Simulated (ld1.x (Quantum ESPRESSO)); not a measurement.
**Scattering properties, PAW potential for Nd**

Nd (Z = 60), PAW, made with ld1.x (Quantum ESPRESSO) 7.5 (LDA (PZ), scalar-relativistic). Core [Kr] 4d10, reference 4f4 5s2 5p6 5d0 6s1.75 6p0.25. Waves: 5s (bound): rcut 2.00, rcutus 2.20 bohr; 6s (bound): rcut 2.00, rcutus 2.20 bohr; 5p (bound): rcut 2.95, rcutus 3.30 bohr; 6p (bound): rcut 2.95, rcutus 3.30 bohr; 5d (bound, empty): rcut 3.10, rcutus 4.20 bohr; 5d channel at 2.65 Ry: rcut 3.10, rcutus 4.20 bohr; 4f (bound): rcut 0.80, rcutus 0.95 bohr; 4f channel at 1.2 Ry: rcut 0.80, rcutus 0.95 bohr. Local part: all-electron potential smoothed inside 1.85 bohr (lloc = -1). Core correction: a·sin(br)/r model core, default radius (ld1.x builds one for every PAW set, though the input has nlcc=.false.). Augmentation charge: BG, radius 0.65 bohr.

The phase is arctan(r·u′/u) with u = r·R(r), unwrapped; energies in Ry, scanned from -5 to 5 Ry. A pole is an energy at which the radial function vanishes at the test radius. The pseudo phase is shifted by a multiple of π to meet the all-electron one at the reference energy, and phase errors are pseudo minus all-electron; the curves can meet again beyond the range given. Levels narrower than the energy grid can be missing from the lists of poles.

```csv
channel,radius (bohr),reference energy (Ry),"poles, all-electron","poles, pseudo",unbroken range about the reference energy with phases within 0.05 rad,phase error 1 Ry above the reference energy (rad)
s,4.54,-0.28,"0.25, 3.14","0.25, 2.68, 4.00",below 1.2,-0.003
d,4.54,-0.17,"-0.01, 1.97","-0.01, 1.96, 4.93",below 3.3,-0.009
f,4.54,-0.17,"-0.16, 1.42, 3.78","-0.16, 1.42, 3.79",the whole range,+0.000
```

The ghost test of this file was not conclusive. Its overlap operator is not positive definite in a basis up to 400 Ry (lowest eigenvalue p -0.57), so the file is unfit for use: the generalised eigenproblem breaks down once the basis is large enough, and its test numbers describe a broken file.

Phases in the s channel:

```json
{"E (Ry)": "-5.00", "all-electron": "1.468", "pseudo": "1.468"}
{"E (Ry)": "-4.48", "all-electron": "1.461", "pseudo": "1.461"}
{"E (Ry)": "-3.96", "all-electron": "1.453", "pseudo": "1.453"}
{"E (Ry)": "-3.44", "all-electron": "1.443", "pseudo": "1.443"}
{"E (Ry)": "-2.92", "all-electron": "1.433", "pseudo": "1.433"}
{"E (Ry)": "-2.40", "all-electron": "1.413", "pseudo": "1.413"}
{"E (Ry)": "-1.88", "all-electron": "1.386", "pseudo": "1.386"}
{"E (Ry)": "-1.36", "all-electron": "1.337", "pseudo": "1.337"}
{"E (Ry)": "-0.84", "all-electron": "1.203", "pseudo": "1.203"}
{"E (Ry)": "-0.32", "all-electron": "-0.411", "pseudo": "-0.412"}
{"E (Ry)": "0.20", "all-electron": "-1.548", "pseudo": "-1.549"}
{"E (Ry)": "0.72", "all-electron": "-1.723", "pseudo": "-1.726"}
{"E (Ry)": "1.24", "all-electron": "-2.060", "pseudo": "-2.106"}
{"E (Ry)": "1.76", "all-electron": "-4.194", "pseudo": "-4.307"}
{"E (Ry)": "2.28", "all-electron": "-4.578", "pseudo": "-4.622"}
{"E (Ry)": "2.80", "all-electron": "-4.674", "pseudo": "-4.740"}
{"E (Ry)": "3.32", "all-electron": "-4.730", "pseudo": "-7.127"}
{"E (Ry)": "3.84", "all-electron": "-4.783", "pseudo": "-7.829"}
{"E (Ry)": "4.36", "all-electron": "-4.867", "pseudo": "-7.899"}
{"E (Ry)": "4.88", "all-electron": "-5.192", "pseudo": "-7.977"}
```

Run time: the run behind this took 2.7 s of wall time on one thread (processor not recorded).
